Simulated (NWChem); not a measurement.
System: C₄H₁₀As, doublet; SMILES CC(C)(C)[AsH]

The following NWChem deck was run.

```
start job
memory heap 200 mb stack 900 mb global 1100 mb
geometry units angstroms noautosym nocenter noautoz
  C      0.716614    -1.307599     1.261232
  C     -0.009516    -0.817953     0.000106
  C      0.712945    -1.307352    -1.263229
  C     -1.469724    -1.295782     0.002174
  As    -0.046173     1.211210     0.000246
  H      0.720678    -2.421112     1.288671
  H      0.220332    -0.954400     2.188346
  H      1.771944    -0.968253     1.286986
  H      0.213929    -0.954025    -2.188825
  H      0.716986    -2.420861    -1.290862
  H      1.768182    -0.967956    -1.292017
  H     -2.020181    -0.942028    -0.893882
  H     -2.017531    -0.942345     0.899977
  H     -1.509553    -2.407311     0.002037
  H      1.497969     1.327919    -0.001261
end
basis spherical
  * library def2-svp
end
dft
  odft
  mult 2
  xc pbe0
  iterations 150
end
property
  efieldgrad
end
task dft property
```

Structure relaxed at the PBE-D3(BJ)/def2-SVP, spin-unrestricted level. Not confirmed as a minimum by frequencies. No stability test was run on the SCF state.

Vzz is the largest principal value of the second derivative of the potential at the nucleus (NWChem prints the opposite sign); η is the asymmetry. Non-relativistic.

Atoms are numbered as in the input.

### Question
Give the results of this calculation. (PBE0/def2-SVP, spin-unrestricted.) Quantities: Vzz As5 (a.u.); η As5.

### Answer
```
Quantity        Result
--------------  ------
Vzz As5 (a.u.)  -1.638
η As5             0.04
```
